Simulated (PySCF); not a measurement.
C3H5GeNO, SMILES C=[CH][Ge@@H]1[N]=C[O]1. Coordinates come from a PBE0-D3(BJ)/def2-SVP optimisation. The structure was generated by enumeration; whether it is a known compound was not checked. One conformer was computed; it need not be the lowest.

Level of theory: PySCF 2.14.0 with PBE0-D3(BJ)/def2-SVP.

Harmonic wavenumbers (cm⁻¹): 85, 118, 168, 303, 431, 479, 521, 541, 602, 634, 743, 923, 999, 1008, 1012, 1031, 1174, 1264, 1301, 1410, 1636, 1678, 2175, 3140, 3147, 3187, 3250. Rotational constants (GHz): 4.738, 2.204, 1.852; symmetry number 1.

Task: Work out the zero-point energy and the ideal-gas rigid-rotor harmonic-oscillator thermochemistry at 298.15 K and 1 atm.

Result: ZPE = ½ Σ hcν = ½ × 32960 cm⁻¹ = 197.14 kJ/mol. H − E(el) = 217.72 kJ/mol. Entropy in J/(mol K): translation 170.70, rotation 113.85, vibration 63.70, total 348.24. G − E(el) = 113.89 kJ/mol. Cp = 108.15 J/(mol K). Modes under 150 cm⁻¹ make the vibrational entropy uncertain.
